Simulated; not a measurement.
Program: an electronic-structure code.

input.yaml

```yaml
crystal:
  lattice:
    - [7.53, 0.0, 0.0]
    - [-3.765, 6.521171, 0.0]
    - [0.0, 0.0, 12.0]
  atoms:
    - { symbol: B, position: [-0.00519264, -0.011595, 0.07252763] }
    - { symbol: "N", position: [0.21685248, 0.0992303, 0.07304378] }
    - { symbol: B, position: [-0.00529425, 0.32156225, 0.07322234] }
    - { symbol: "N", position: [0.21688797, 0.43258072, 0.07326302] }
    - { symbol: B, position: [-0.00520801, 0.65463367, 0.07315735] }
    - { symbol: "N", position: [0.21691326, 0.76591667, 0.0732739] }
    - { symbol: B, position: [0.32804327, -0.01188475, 0.07329126] }
    - { symbol: "N", position: [0.55023384, 0.09926725, 0.07341749] }
    - { symbol: B, position: [0.32805314, 0.32155764, 0.07317923] }
    - { symbol: "N", position: [0.55019463, 0.43257251, 0.07292973] }
    - { symbol: B, position: [0.32798512, 0.65477656, 0.0733976] }
    - { symbol: "N", position: [0.55020162, 0.76591518, 0.07330143] }
    - { symbol: B, position: [0.66126708, -0.01188737, 0.07332381] }
    - { symbol: "N", position: [0.88357938, 0.09922618, 0.07309706] }
    - { symbol: B, position: [0.6613733, 0.32155476, 0.07323781] }
    - { symbol: "N", position: [0.88357847, 0.43258381, 0.07299044] }
    - { symbol: B, position: [0.66103194, 0.65461868, 0.0731487] }
    - { symbol: "N", position: [0.8835943, 0.76599316, 0.07271633] }
    - { symbol: "N", position: [0.85687129, 0.7200522, 0.31504258], spin: 0.24 }
    - { symbol: O, position: [0.9310171, 0.87998866, 0.35677122], spin: 0.17 }
magnetization:
  spin_polarized: true
basis:
  ecutwfc: 420.0
kpoints:
  mp_grid: { grid: [2, 2, 1] }
hamiltonian:
  xc: pbe
  dispersion: d3bj
scf:
  occupations: { method: fermi_dirac, width: 0.05 }
  lower_state_search: "off"
neb:
  images: 5
  f_tol: 0.05
  initial_path: linear
  max_iterations: 53
  final_atoms:
    - { symbol: B, position: [-0.00563472, -0.01204797, 0.0731487] }
    - { symbol: "N", position: [0.21692764, 0.09932651, 0.07271633] }
    - { symbol: B, position: [-0.00539958, 0.32144598, 0.07332381] }
    - { symbol: "N", position: [0.21691272, 0.43255953, 0.07309706] }
    - { symbol: B, position: [-0.00529336, 0.65488811, 0.07323781] }
    - { symbol: "N", position: [0.21691181, 0.76591716, 0.07299044] }
    - { symbol: B, position: [0.32812533, -0.01203298, 0.07315735] }
    - { symbol: "N", position: [0.5502466, 0.09925002, 0.0732739] }
    - { symbol: B, position: [0.3281407, 0.32173835, 0.07252763] }
    - { symbol: "N", position: [0.55018582, 0.43256365, 0.07304378] }
    - { symbol: B, position: [0.32803909, 0.6548956, 0.07322234] }
    - { symbol: "N", position: [0.55022131, 0.76591407, 0.07326302] }
    - { symbol: B, position: [0.66131846, -0.01189009, 0.0733976] }
    - { symbol: "N", position: [0.88353496, 0.09924853, 0.07330143] }
    - { symbol: B, position: [0.66137661, 0.3214486, 0.07329126] }
    - { symbol: "N", position: [0.88356718, 0.4326006, 0.07341749] }
    - { symbol: B, position: [0.66138648, 0.65489099, 0.07317923] }
    - { symbol: "N", position: [0.88352797, 0.76590586, 0.07292973] }
    - { symbol: "N", position: [1.19020463, 1.05338555, 0.31504258] }
    - { symbol: O, position: [1.26435044, 1.21332201, 0.35677122] }
  order_check: true
```

Command:

```bash
$ dft run input.yaml --threads 2 --pin off --max-ram 5120MiB --backend cpu --events-out ev --progress --plain --runs-dir out
```

Problem. What happens?

Solution. The run ended unconverged.

```
[...]
Error: did not converge after 100 iterations: dr2 = 2.71e-5 (threshold 1.00e-7), under the density mixer `msr1`, which `scf.mixing.algorithm: auto` chose by the deck's other keys (type `scf.mixing.algorithm: msr1` to keep it); raise `scf.max_iter`, which need not help a stalled SCF, or adjust the mixing (`scf.mixing`) or, under a smearing, its width (`scf.occupations.width`, in either direction: another width is another result); this run sums exchange and correlation on more points than the …
```

Of two timed runs behind this (inputs of 20 atoms; 1 unconverged or failed), the shorter lasted 2.6 min of wall time and the longer 3.7 min, on 2 threads of Arm Neoverse V2. The hosts were shared with other jobs. The program was a development build.
